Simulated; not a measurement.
`OC1([SiH3])CC1` + `N[SiH](N)O` → `N[SiH](N)O[SiH3]` + `OC1CC1`  (ligand exchange at the Si–C bond)

Calculated with an electronic-structure code (gas phase, PBE0-D4/def2-TZVP geometries, no zero-point term in ΔE). CCSD(T)/CBS adds triple-zeta CCSD(T) − MP2 to the extrapolated MP2 energy (def2 sets, frozen cores). Each species was taken in one conformer, which may not be the lowest.

```tsv
level	ΔE (eV)
MP2/def2-TZVPP	-1.17
HF/CBS(def2)	-1.48
```

Task: What does CCSD(T)/CBS give? (Best estimate.)

Result: The calculation gave: -1.16 eV. The listed levels differ from it by -0.01, -0.32 eV.

Largest T1 diagnostic among the species: 0.011.

In def2-TZVPP, CCSD(T) changes the Hartree–Fock value by +0.29 eV (the triples alone add +0.05 eV) and MP2 changes it by +0.29 eV. From PBE to PBE0 (25 % exact exchange), in def2-TZVPP and without D4, ΔE moves by −0.08 eV.

CCSD(T)/CBS has its own doubt, a few kJ/mol and more with outer-core shells, so smaller differences from it don't rank the levels.

Wall-clock times of runs on species here: PBE0-D4/def2-TZVP vibrational analysis (2 runs), 50 s to 2.7 min each. They ran on 2 to 4 threads of Intel Xeon Platinum 8488C (where recorded). Some shared hosts; development build.
